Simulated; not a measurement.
Reactions of C$_{5}$H$_{11}$Cl, SMILES `CCCCCCl`.

Isolated molecules relaxed with PBE0-D4/def2-TZVP; ΔE leaves out vibrations. CCSD(T)/CBS is the MP2 limit (def2-TZVPP, def2-QZVPP) plus CCSD(T) − MP2 in def2-TZVPP, frozen cores. This one scheme is used for every species, atoms too. Open shells (•) are unrestricted, without spin–orbit coupling. Spin–orbit coupling would lower the free atoms: a little for C, Cl. Bonds to Ti are less sure, by a few kJ/mol each and by 10 to 20 or more in all where they break to atoms, as the def2 sets lack core-valence functions. Scalar relativity is left out up to krypton. Each species was taken in one conformer, which may not be the lowest.

```json
{"reaction": "`CCCCCCl` + H₂ → `CCCl` + `CCC`", "CCSD/CBS(def2) (eV)": "-0.64"}
{"reaction": "`CCCCCCl` + `O=CO` → `CCCC(=O)O` + `CCCl`", "CCSD/CBS(def2) (eV)": "-0.29"}
{"reaction": "`CCCCCCl` + `CC#CCCC` → `CCCC#CCCCC` + `CCCl`", "CCSD/CBS(def2) (eV)": "0.00"}
{"reaction": "`CCCCCCl` + HCl → `ClCCCCl` + `CC`", "CCSD/CBS(def2) (eV)": "0.23"}
{"reaction": "`CCCCCCl` + `[F][Ti]([F])([SH])[Cl]` → `C[S][Ti]([F])([F])[Cl]` + `CCCCCl`", "CCSD/CBS(def2) (eV)": "0.09"}
{"reaction": "`CCCCCCl` + HCl → `ClCCCCCl` + CH₄", "CCSD/CBS(def2) (eV)": "0.10"}
{"reaction": "`CCCCCCl` → `CC(C)CCCl`", "CCSD/CBS(def2) (eV)": "-0.04"}
{"reaction": "`CCCCCCl` + HCl → `ClCCl` + `CCCC`", "CCSD/CBS(def2) (eV)": "0.47"}
{"reaction": "`CCCCCCl` + H₂ → `CCCCC` + HCl", "CCSD/CBS(def2) (eV)": "-0.80"}
{"reaction": "`CCCCCCl` → 5 C• + Cl• + 11 H•", "CCSD/CBS(def2) (eV)": "67.51"}
```

(1) Give the CCSD(T)/CBS values in the same order. (Best estimate.)

Largest T1 diagnostic: 0.025, for `[F][Ti]([F])([SH])[Cl]`, so its coupled-cluster energy is less sure.

Answers

(1) The calculation gave: -0.59, -0.28, -0.01, 0.23, 0.05, 0.08, -0.05, 0.47, -0.75, 68.32 eV.

Wall times of runs on species here (2 to 25 atoms): PBE0-D4/def2-TZVPP single point (20 runs), 0.05 to 16 s each on 2 to 4 threads, plus one NVIDIA H100 GPU for 8 of the runs; PBE0-D4/def2-TZVP vibrational analysis (15 runs), 0.15 s to 3.1 min each on 2 to 4 threads, plus one NVIDIA H100 GPU for 3 of the runs. They ran on various AMD EPYC, Arm Neoverse and Intel Xeon processors (where recorded). Some hosts and some GPUs were shared with other jobs. The program was a development build.
